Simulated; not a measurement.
Values are calculated unless marked as measured or tabulated.
Ionisation of neutral thorium, [Rn] 6d2 7s2, to [Rn] 6d1 7s2 as the strength of local exchange is varied. Level of theory: scalar-relativistic Kohn-Sham, Slater X-alpha exchange (alpha = 2/3 is LDA exchange), no correlation, spin-polarised, spherical densities, finite nucleus; open shells are filled with parallel spins first (spin-orbit coupling, left out, can overturn this in heavy ions); Fermi nuclear charge, rms radius 5.7848 fm (a radial shooting solver on a logarithmic mesh with Libxc functionals).

| alpha | E(Th) (hartree) | exchange (hartree) | IE (eV) | -e of the level emptied (eV) | <r> of it (bohr) |
|---|---|---|---|---|---|
| 0.599 | -26366.7042 | -386.1626 | 5.129 | 2.243 (6d) | 3.275 |
| 0.614 | -26376.4492 | -395.9786 | 5.253 | 2.349 (6d) | 3.252 |
| 0.667 | -26410.9105 | -430.7189 | 5.704 | 2.735 (6d) | 3.175 |
| 0.867 | -26541.3574 | -562.6130 | 7.545 | 4.359 (6d) | 2.934 |
| 0.952 | -26596.9908 | -619.0500 | 8.393 | 5.125 (6d) | 2.849 |

NIST Atomic Spectra Database: 6.307 eV (measured). The Delta-SCF value meets it near alpha = 0.73. Open shells are spherical and high-spin; term and fine-structure splittings are not resolved. Spin-orbit splitting is averaged out at the scalar-relativistic level.

Timing: 10 timed runs behind this needed 0.31 to 0.33 s of wall time each (median 0.33 s), on one thread (processor not recorded).
